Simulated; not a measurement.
Results of a calculation; reference values are marked as such.
Species: neutral polonium. Configuration: [Hg] 6p4.

Code: a radial shooting solver on a logarithmic mesh with Libxc functionals. Model: scalar-relativistic Kohn-Sham, PBEsol, spin-polarised, spherical densities, point nucleus; open shells are filled with parallel spins first (spin-orbit coupling, left out, can overturn this in heavy ions).

Energy parts (hartree):
part                       energy
total                 -22186.9202
kinetic                25267.3801
electron-nucleus      -55545.6844
Hartree                 8488.4081
exchange-correlation    -397.0240

Orbitals (lengths in bohr, moments of r in powers of bohr; r(max) is where P^2 peaks; r(90%) holds 90 % of the orbital's charge):
orbital  occ.  eigenvalue (hartree)  r(90%)    r(max)
1s up       1             -3427.201  0.0285  0.009473
1s down     1             -3427.200  0.0285  0.009473
2s up       1             -618.5503   0.102   0.05524
2s down     1             -618.5499   0.102   0.05524
2p up       3             -527.5271  0.0975   0.04623
2p down     3             -527.5263  0.0975   0.04623
3s up       1             -150.1129   0.248    0.1558
3s down     1             -150.1123   0.248    0.1558
3p up       3             -124.2102   0.256    0.1565
3p down     3             -124.2095   0.256    0.1565
3d up       5             -98.63011   0.240    0.1275
3d down     5             -98.62945   0.240    0.1275
4s up       1             -34.89552   0.530    0.3495
4s down     1             -34.89447   0.530    0.3495
4p up       3             -26.41275   0.572    0.3698
4p down     3             -26.41161   0.572    0.3698
4d up       5             -16.85527   0.616    0.3749
4d down     5             -16.85399   0.616    0.3749
4f up       7              -6.36101   0.677    0.3345
4f down     7              -6.35957   0.677    0.3344
5s up       1              -6.31589    1.15    0.7525
5s down     1              -6.31294    1.15    0.7526
5p up       3              -3.89892    1.32    0.8392
5p down     3              -3.89595    1.32    0.8393
5d up       5              -1.22080    1.76    0.9980
5d down     5              -1.21309    1.75    0.9974
6s up       1              -0.63857    3.00     1.793
6s down     1              -0.60110    2.98     1.777
6p up       3              -0.22506    4.18     2.305
6p down     1              -0.18162    4.31     2.292

The highest occupied level is 6p down at -4.942 eV. The density falls to 0.001 e/bohr^3 at r = 4.71 bohr.

Timing: the run behind this took 0.43 s of wall time on one thread (processor not recorded).
